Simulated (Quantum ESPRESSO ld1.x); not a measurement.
Input (ld1.x (Quantum ESPRESSO 7.5)):

```
 &input
    atom='Np',
    iswitch=1,
    rel=2,
    dft='PZ',
    config='[Kr] 4d10 4f11 5s0 5p0',
    rel_dist='average',
    verbosity='high',
    lsmall=.true.,
    prefix='ld1',
    max_out_wfc=37,
    file_charge='ld1.rho',
 /
```

It prints:

```
     Program LD1 v.7.5 starts

     --------------------------- All-electron run ----------------------------

     dirac relativistic calculation

     atomic number is 93.00
     dft =PZ   lsd =0 sic =0 latt =0  beta=0.20 tr2=1.0E-14
     Exchange-correlation= PZ
                           (   1   1   0   0   0   0   0)
     mesh =2143 r(mesh) =  99.82319 a.u. xmin = -8.00 dx = 0.00800
     1 Ry =  13.60569312 eV, c = 137.03599908

     n l j   nl                  e(Ry)          e(Ha)          e(eV)
     Spin orbit split results
     1 0 0.5 1S 1( 2.00)   -8827.974886129   -4413.987443064-120110.7171982
     2 0 0.5 2S 1( 2.00)   -1729.483783889    -864.741891945 -23530.8256248
     2 1 0.5 2P 1( 2.00)   -1671.754744956    -835.877372478 -22745.3820368
     2 1 1.5 2P 1( 4.00)   -1374.685844644    -687.342922322 -18703.5537428
     3 0 0.5 3S 1( 2.00)    -504.183451610    -252.091725805  -6859.7653203
     3 1 0.5 3P 1( 2.00)    -478.048984952    -239.024492476  -6504.1877870
     3 1 1.5 3P 1( 4.00)    -409.027237998    -204.513618999  -5565.0990791
     4 0 0.5 4S 1( 2.00)    -190.818413425     -95.409206712  -2596.2167753
     4 1 0.5 4P 1( 2.00)    -178.993254758     -89.496627379  -2435.3272953
     4 1 1.5 4P 1( 4.00)    -159.814772508     -79.907386254  -2174.3907513
     3 2 1.5 3D 1( 4.00)    -367.990716161    -183.995358080  -5006.7687562
     3 2 2.5 3D 1( 6.00)    -354.031304108    -177.015652054  -4816.8412796
     4 2 1.5 4D 1( 4.00)    -141.106401877     -70.553200939  -1919.8504016
     4 2 2.5 4D 1( 6.00)    -137.460974283     -68.730487141  -1870.2518325
     4 3 2.5 4F 1( 4.71)    -113.219701084     -56.609850542  -1540.4325084
     4 3 3.5 4F 1( 6.29)    -112.194993052     -56.097496526  -1526.4906454
     5 0 0.5 5S 1( 0.00)     -96.803010929     -48.401505465  -1317.0720601
     5 1 0.5 5P 1( 0.00)     -91.537044617     -45.768522309  -1245.4249385
     5 1 1.5 5P 1( 0.00)     -84.782064901     -42.391032451  -1153.5187574
     Averaged results
     1 0     1S 1( 2.00)   -8827.974886129   -4413.987443064-120110.7171982
     2 0     2S 1( 2.00)   -1729.483783889    -864.741891945 -23530.8256248
     2 1     2P 1( 6.00)   -1473.708811415    -736.854405707 -20050.8298408
     3 0     3S 1( 2.00)    -504.183451610    -252.091725805  -6859.7653203
     3 1     3P 1( 6.00)    -432.034486983    -216.017243491  -5878.1286484
     4 0     4S 1( 2.00)    -190.818413425     -95.409206712  -2596.2167753
     4 1     4P 1( 6.00)    -166.207599925     -83.103799962  -2261.3695993
     3 2     3D 1(10.00)    -359.615068929    -179.807534465  -4892.8122703
     4 2     4D 1(10.00)    -138.919145321     -69.459572660  -1890.0912601
     4 3     4F 1(11.00)    -112.634153637     -56.317076819  -1532.4657296
     5 0     5S 1( 0.00)     -96.803010929     -48.401505465  -1317.0720601
     5 1     5P 1( 0.00)     -87.033724807     -43.516862403  -1184.1541511

     final scf error:  3.6E-15 reached in  26 iterations

     Etot =  -56380.143861 Ry,  -28190.071930 Ha, -767090.935600 eV

     Ekin =   69839.535187 Ry,   34919.767593 Ha,  950215.283600 eV
     Encl = -140869.750207 Ry,  -70434.875104 Ha,-1916630.591631 eV
     Eh   =   15498.302182 Ry,    7749.151091 Ha,  210865.143419 eV
     Exc  =    -848.231022 Ry,    -424.115511 Ha,  -11540.770989 eV

     normalization and overlap integrals

     s(1S/1S) =  1.000000  <r> =   0.0134  <r2> =    0.0003  r(max) =   0.0079
     LC norm =  0.86913777 + SC norm =  0.13086223 =  1.00000000
     s(1S/2S) = -0.000000
     s(1S/3S) = -0.000000
     s(1S/4S) =  0.000000
     s(1S/5S) =  0.000000
     s(2S/2S) =  1.000000  <r> =   0.0556  <r2> =    0.0037  r(max) =   0.0476
     LC norm =  0.96908735 + SC norm =  0.03091265 =  1.00000000
     s(2S/3S) =  0.000000
     s(2S/4S) = -0.000000
     s(2S/5S) =  0.000000
     s(2P/2P) =  1.000000  <r> =   0.0449  <r2> =    0.0026  r(max) =   0.0346
     LC norm =  0.96896806 + SC norm =  0.03103194 =  1.00000000
     s(2P/3P) =  0.000000
     s(2P/4P) =  0.000000
     s(2P/5P) =  0.000000
     s(2P/2P) =  1.000000  <r> =   0.0553  <r2> =    0.0037  r(max) =   0.0429
     LC norm =  0.97388438 + SC norm =  0.02611562 =  1.00000000
     s(2P/3P) =  0.000000
     s(2P/4P) =  0.000000
     s(2P/5P) =  0.000000
     s(3S/3S) =  1.000000  <r> =   0.1445  <r2> =    0.0240  r(max) =   0.1347
     LC norm =  0.98933062 + SC norm =  0.01066938 =  1.00000000
     s(3S/4S) =  0.000000
     s(3S/5S) =  0.000000
     s(3P/3P) =  1.000000  <r> =   0.1356  <r2> =    0.0216  r(max) =   0.1244
     LC norm =  0.98937755 + SC norm =  0.01062245 =  1.00000000
     s(3P/4P) =  0.000000
     s(3P/5P) =  0.000000
     s(3P/3P) =  1.000000  <r> =   0.1541  <r2> =    0.0276  r(max) =   0.1425
     LC norm =  0.99081843 + SC norm =  0.00918157 =  1.00000000
     s(3P/4P) =  0.000000
     s(3P/5P) =  0.000000
     s(4S/4S) =  1.000000  <r> =   0.3082  <r2> =    0.1073  r(max) =   0.2974
     LC norm =  0.99593755 + SC norm =  0.00406245 =  1.00000000
     s(4S/5S) =  0.000000
     s(4P/4P) =  1.000000  <r> =   0.3054  <r2> =    0.1061  r(max) =   0.2927
     LC norm =  0.99603051 + SC norm =  0.00396949 =  1.00000000
     s(4P/5P) =  0.000000
     s(4P/4P) =  1.000000  <r> =   0.3387  <r2> =    0.1301  r(max) =   0.3248
     LC norm =  0.99655810 + SC norm =  0.00344190 =  1.00000000
     s(4P/5P) =  0.000000
     s(3D/3D) =  1.000000  <r> =   0.1327  <r2> =    0.0206  r(max) =   0.1094
     LC norm =  0.99092737 + SC norm =  0.00907263 =  1.00000000
     s(3D/4D) =  0.000000
     s(3D/3D) =  1.000000  <r> =   0.1381  <r2> =    0.0222  r(max) =   0.1139
     LC norm =  0.99128453 + SC norm =  0.00871547 =  1.00000000
     s(3D/4D) =  0.000000
     s(4D/4D) =  1.000000  <r> =   0.3311  <r2> =    0.1259  r(max) =   0.3120
     LC norm =  0.99674261 + SC norm =  0.00325739 =  1.00000000
     s(4D/4D) =  1.000000  <r> =   0.3406  <r2> =    0.1329  r(max) =   0.3196
     LC norm =  0.99686673 + SC norm =  0.00313327 =  1.00000000
     s(4F/4F) =  1.000000  <r> =   0.3189  <r2> =    0.1169  r(max) =   0.2659
     LC norm =  0.99717121 + SC norm =  0.00282879 =  1.00000000
     s(4F/4F) =  1.000000  <r> =   0.3231  <r2> =    0.1198  r(max) =   0.2702
     LC norm =  0.99722091 + SC norm =  0.00277909 =  1.00000000
     s(5S/5S) =  1.000000  <r> =   0.5740  <r2> =    0.3674  r(max) =   0.5732
     LC norm =  0.99822871 + SC norm =  0.00177129 =  1.00000000
     s(5P/5P) =  1.000000  <r> =   0.5821  <r2> =    0.3793  r(max) =   0.5824
     LC norm =  0.99828847 + SC norm =  0.00171153 =  1.00000000
     s(5P/5P) =  1.000000  <r> =   0.6278  <r2> =    0.4410  r(max) =   0.6309
     LC norm =  0.99843802 + SC norm =  0.00156198 =  1.00000000

     LC charge = 56.24956566 + SC charge =  0.75043434 = 57.00000000

     ------------------------ End of All-electron run ------------------------
```

Run on one thread of a shared host, so times are rough (Intel(R) Xeon(R) Processor @ 2.60GHz): 0.57 s of CPU time, 1.2 s wall, 26 iterations on 2143 mesh points.
